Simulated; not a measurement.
Values are calculated unless marked as measured or tabulated.
Question: At V, configuration [Hg] 6p1. Level of theory: Dirac Kohn-Sham, PBE, spin-unpolarised, spherical densities, point nucleus; open shells fill j = l - 1/2 first (a radial shooting solver on a logarithmic mesh with Libxc functionals). Some entries of the table are withheld. Estimate them.

| orbital | occ. | eigenvalue (Ry) | <1/r> (bohr^-1) |
|---|---|---|---|
| 1s1/2 | 2 | -7041.228 | (1) |
| 2s1/2 | 2 | -1277.770 | 26.72 |
| 2p1/2 | 2 | -1228.645 | 26.64 |
| 2p3/2 | 4 | -1037.489 | 20.80 |
| 3s1/2 | 2 | -314.0339 | 9.780 |
| 3p1/2 | 2 | -291.8433 | 9.682 |
| 3p3/2 | 4 | -248.7487 | 8.149 |
| 3d3/2 | 4 | (2) | 8.051 |
| 3d5/2 | 6 | (3) | 7.719 |
| 4s1/2 | 2 | -76.30884 | 4.167 |
| 4p1/2 | 2 | -66.58153 | 4.055 |
| 4p3/2 | 4 | -55.81889 | 3.526 |
| 4d3/2 | 4 | (4) | 3.335 |
| 4d5/2 | 6 | (5) | 3.218 |
| 4f5/2 | 6 | (6) | (7) |
| 4f7/2 | 8 | (8) | (9) |
| 5s1/2 | 2 | -16.71900 | 1.771 |
| 5p1/2 | 2 | -13.24588 | 1.653 |
| 5p3/2 | 4 | -11.04979 | 1.460 |
| 5d3/2 | 4 | -6.10430 | 1.207 |
| 5d5/2 | 6 | -5.81123 | 1.165 |
| 6s1/2 | 2 | -4.22032 | 0.7186 |
| 6p1/2 | 1 | -3.31775 | 0.6322 |
| 6p3/2 | 0 | -2.97702 | 0.5704 |

Answer: 
(1) 1s1/2 <1/r> (bohr^-1): 107.4
(2) 3d3/2 eigenvalue (Ry): -212.7432
(3) 3d5/2 eigenvalue (Ry): -203.6849
(4) 4d3/2 eigenvalue (Ry): -40.08799
(5) 4d5/2 eigenvalue (Ry): -38.08164
(6) 4f5/2 eigenvalue (Ry): -17.58466
(7) 4f5/2 <1/r> (bohr^-1): 2.906
(8) 4f7/2 eigenvalue (Ry): -17.10718
(9) 4f7/2 <1/r> (bohr^-1): 2.862

Timing: the run behind this needed 0.19 s of wall time on one thread (processor not recorded).
